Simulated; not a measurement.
Reaction (redistribution): `N#C[SiH2]CF` + `[CH3][Zn][NH2]` → `C[SiH2]C#N` + `[NH2][Zn][CH2]F`

Isolated molecules relaxed with PBE0-D4/def2-TZVP; ΔE leaves out vibrations. CBS: MP2 limit from def2 TZ/QZ plus the TZ coupled-cluster correction, frozen cores. DFT in def2-TZVPP. Scalar relativity is left out up to krypton. Each species was taken in one conformer, which may not be the lowest.

```json
{"level": "LDA (SPW92)", "ΔE (kJ/mol)": "-6.1", "difference from CCSD(T)/CBS": "-0.5"}
{"level": "B97M-V", "ΔE (kJ/mol)": "-9.4", "difference from CCSD(T)/CBS": "-3.8"}
{"level": "CAM-B3LYP-D4", "ΔE (kJ/mol)": "-7.0", "difference from CCSD(T)/CBS": "-1.4"}
{"level": "ωB97X-V", "ΔE (kJ/mol)": "-7.1", "difference from CCSD(T)/CBS": "-1.5"}
{"level": "ωB97M-V", "ΔE (kJ/mol)": "-6.9", "difference from CCSD(T)/CBS": "-1.3"}
{"level": "r2SCANh", "ΔE (kJ/mol)": "-7.5", "difference from CCSD(T)/CBS": "-1.9"}
{"level": "HF/def2-SVP", "ΔE (kJ/mol)": "-5.3", "difference from CCSD(T)/CBS": "0.3"}
{"level": "MP2/def2-SVP", "ΔE (kJ/mol)": "-3.1", "difference from CCSD(T)/CBS": "2.5"}
{"level": "CCSD(T)/def2-TZVPP", "ΔE (kJ/mol)": "-4.8", "difference from CCSD(T)/CBS": "0.8"}
{"level": "HF/def2-QZVPP", "ΔE (kJ/mol)": "-7.8", "difference from CCSD(T)/CBS": "-2.2"}
{"level": "CCSD(T)/CBS", "ΔE (kJ/mol)": "-5.6", "difference from CCSD(T)/CBS": "0"}
```

Largest T1 diagnostic among the species: 0.015.

Leaving LDA and LC-ωPBE aside and taking each functional with its dispersion term where it has one, the values, not all of them listed here, spread over 3.4 kJ/mol, from B97M-V to PBE-QIDH.

Wall-clock times of runs on species here (8 to 9 atoms): PBE0-D4/def2-TZVPP single point (4 runs), 1.3 to 3.9 s each; B3LYP-D4/def2-TZVPP single point (4 runs), 2 to 6 s each; wB97M-V/def2-TZVPP single point (4 runs), 5.5 to 15 s each; PBE0-D4/def2-TZVP vibrational analysis (4 runs), 43 s to 2.8 min each. They ran on 2 to 4 threads of AMD EPYC 7R13 or Arm Neoverse V2. The hosts were shared with other jobs. The program was a development build.
